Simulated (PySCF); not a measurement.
Compound: C₆H₄BrNO₂.
Numbering: `[O:1]=[N+:2]([O-:3])[c:4]1[cH:5][cH:6][cH:7][c:8]([Br:9])[cH:10]1` (hydrogens: H11 on C5; H12 on C6; H13 on C7; H14 on C10)

All values: B3LYP/def2-SVPD (PySCF, non-relativistic), on one gas-phase PBE0-D3(BJ)/def2-SVP geometry that isn't relaxed in the solvent. The solvent is an IEF-PCM continuum (cavity from Bondi-type radii × 1.2). Only the electrostatic response of the medium enters. Spin–orbit coupling is left out although an atom past zinc is present.

Gas phase at B3LYP/def2-SVPD: HOMO -7.56 eV, LUMO -3.08 eV, dipole 4.02 D.

**Question.** What does the continuum do to the energy, the frontier levels and the dipole at B3LYP/def2-SVPD in benzene and chloroform?

**Answer.** 
| solvent | ε | E(solvent) − E(gas) (kcal/mol) | polarisation term (kcal/mol) | distortion of the solute (kcal/mol) | HOMO (eV) | LUMO (eV) | dipole (D) |
| --- | --- | --- | --- | --- | --- | --- | --- |
| benzene | 2.271 | -2.74 | -2.96 | 0.22 | -7.42 | -3.05 | 4.58 |
| chloroform | 4.711 | -4.34 | -4.90 | 0.56 | -7.36 | -3.05 | 4.91 |

The polarisation term is half the interaction of the solute with the surface charges that it induces; the rest is the cost of distorting the solute's density. The sum is the electrostatic part of solvation alone. From benzene to chloroform the lowering changes by a factor 1.58, Onsager's factor (ε − 1)/(2ε + 1) by 1.55 and ε itself by 2.1.

**Question.** Which radius a makes the point-dipole formula ΔE = −[(ε − 1)/(2ε + 1)]·μ²/a³ give the value in chloroform, with the gas-phase dipole?

**Answer.** μ = 1.581 au and |ΔE| = 0.00692 Eh give a = 2.67 Å; the farthest nucleus lies 3.50 Å from the centroid of the nuclei, so such a sphere wouldn't even hold the nuclei. The formula assumes a rigid point dipole at the centre of a sphere.

**Question.** How does the static polarisability (B3LYP/def2-SVPD, frozen core, with the continuum's full static response) change?

**Answer.** 
```csv
medium,isotropic (au),principal values (au),⟨r²⟩ of the electrons (bohr²)
gas,109.9,"61.7, 117.8, 150.1",2410.0
benzene,128.6,"69.8, 139.6, 176.3",2410.8
chloroform,141.5,"76.7, 154.9, 192.9",2411.3
```

The isotropic value in chloroform is 1.29 times the gas-phase one; no cavity-field correction is applied. ⟨r²⟩ is taken about the centre of nuclear charge.

Conformer computed: `[O:1]=[N+:2]([O-:3])[c:4]1[cH:5][cH:6][cH:7][c:8]([Br:9])[cH:10]1`: O1–N2–C4–C5 0°.

Timing: 3 timed runs behind this (TDDFT B3LYP/def2-SVPD; inputs of 14 atoms) took 59 to 77 s of wall time each, on one thread of Arm Neoverse V1. The hosts were shared with other jobs, which can slow a run.
